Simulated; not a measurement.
The numbers below are computed, except where a source is named.
Pu+, 93 electrons, occupied as [Rn] 5f6 7s1.

Level of theory: scalar-relativistic Kohn-Sham, BLYP, spin-unpolarised, spherical densities, finite nucleus; Fermi nuclear charge, rms radius 5.8948 fm (a radial shooting solver on a logarithmic mesh with Libxc functionals).

Energy parts (eV):
| part | energy |
|---|---|
| total | -804102.12 |
| kinetic | 952941.95 |
| electron-nucleus | -2041665.43 |
| Hartree | 298000.64 |
| exchange-correlation | -13379.29 |

Orbitals (lengths in bohr, moments of r in powers of bohr):
orbital  occ.  eigenvalue (eV)      <r^2>       <r^4>
1s          2        -122190.5  0.0002464   1.747e-07
2s          2        -23042.45   0.003669  0.00002366
2p          6        -19013.78   0.003316  0.00002199
3s          2        -5861.800    0.02350   0.0008333
3p          6        -4748.704    0.02539    0.001009
3d         10        -3811.025    0.02118   0.0007810
4s          2        -1515.289     0.1080     0.01665
4p          6        -1151.796     0.1267     0.02335
4d         10        -795.7946     0.1378     0.02914
4f         14        -422.4524     0.1354     0.03241
5s          2        -342.6772     0.4568      0.2921
5p          6        -228.9472     0.5830      0.4850
5d         10        -111.9035     0.8080      0.9879
5f          6          -7.9388      2.565       17.29
6s          2         -54.9363      2.246       7.287
6p          6         -28.4166      3.556       19.21
7s          1          -8.9576      15.92       376.9

The highest occupied level is 5f at -7.939 eV. For comparison, the ionisation energy in NIST's Atomic Spectra Database is 11.5 eV (semi-empirical). In exact Kohn-Sham theory the highest level is minus the ionisation energy, but local and semilocal functionals leave it too shallow, through self-interaction and a potential that decays too fast; potentials with the right tail come closer.

Beside tabulated values, note that spin-unpolarised runs miss the spin-polarisation part of the exchange energy of open shells, and scalar-relativistic runs lack spin-orbit coupling.

The calculation behind this took 0.2 s of wall time on one thread (processor not recorded).
